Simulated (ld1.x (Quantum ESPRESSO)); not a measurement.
**Ac (Z = 89): one change to a TM potential, before and after**

Ac, norm-conserving Troullier–Martins (Kleinman–Bylander form), made with ld1.x (Quantum ESPRESSO) 7.5 (LDA (PZ), scalar-relativistic). Core [Xe] 4f14 5d10 6s2, reference 5f0 6p6 6d1 7s0 7p0 (charge +2). Waves: 6p (bound): rc 2.15 bohr; 6d (bound): rc 3.10 bohr; 5f (bound, empty): rc 2.05 bohr; 7s (bound, empty): rc 2.85 bohr. Local part: the s channel. Core correction: a·sin(br)/r model core inside 0.95 bohr.

Change: all radii but the core radius scaled by about 0.96 (s 2.74, p 2.08, d 2.98, f 1.98 bohr).

Cutoffs: the cutoffs (Ry, on a coarse ladder) from which the occupation-weighted sum of valence levels, in a spherical-Bessel basis at the reference potential, stays within 10 and 1 mRy of its value at 400 Ry; they do not see the model core or the augmentation charge, which bear on the density cutoff. Errors are all-electron minus pseudo energies relative to the spin-unpolarised reference configuration.

Problem. How do hardness, ghosts and transferability respond?

Solution. The potential gets neither clearly harder nor softer (35 Ry and 45 Ry → 35 Ry and 45 Ry); both files keep a bound ghost (s); of the 9 tests that both files solve, the error grows in 5 and shrinks in 0 by more than 15 % and 0.3 meV (median size 24.9 → 30.6 meV). That the errors move this way runs against the usual rule that smaller radii transfer better.

| quantity | base | changed |
| --- | --- | --- |
| cutoff, loose | 35 Ry | 35 Ry |
| cutoff, tight | 45 Ry | 45 Ry |
| bound ghosts | s (extra level of the local part) | s (extra level of the local part) |
| error for 5f0 6p6 6d1 7s2 7p0, meV [ΔE -17.99 eV] | +42 | +52 |
| error for 5f0 6p6 6d1 7s1 7p0, meV [ΔE -11.53 eV] | +11 | +13 |
| error for 5f0 6p6 6d0 7s0 7p0, meV [ΔE 17.26 eV] | -21 | -20 |
| error for 5f0 6p6 6d1 7s1.5 7p0, meV [ΔE -15.36 eV] | +25 | +31 |
| error for 5f0 6p6 6d0 7s2 7p1, meV [ΔE -16.49 eV] | -216 | -202 |
| error for 5f0 6p6 6d0 7s2 7p0, meV [ΔE -12.71 eV] | -5.6 | -7.1 |
| error for 5f0 6p6 6d1 7s0 7p1, meV [ΔE -7.86 eV] | -319 | -300 |
| error for 5f0 6p6 6d1 7s0 7p0 (spin-polarised), meV [ΔE -0.13 eV] | 0.0 | +0.1 |
| error for 5f0 6p6 6d1 7s2 7p0 (spin-polarised), meV [ΔE -18.07 eV] | +42 | +52 |

Base: The cutoffs count occupied waves only; the empty 5f level needs 55 Ry at the loose tolerance. Changed file: The cutoffs count occupied waves only; the empty 5f level needs 60 Ry at the loose tolerance. A true bound ghost makes a file unfit for plane-wave use even where its test errors are small: the radial tests pick states by their node count and pass the ghost by.

Of two timed runs behind this, the shorter needed 2.8 s of wall time and the longer 4 s, on one thread (processor not recorded).
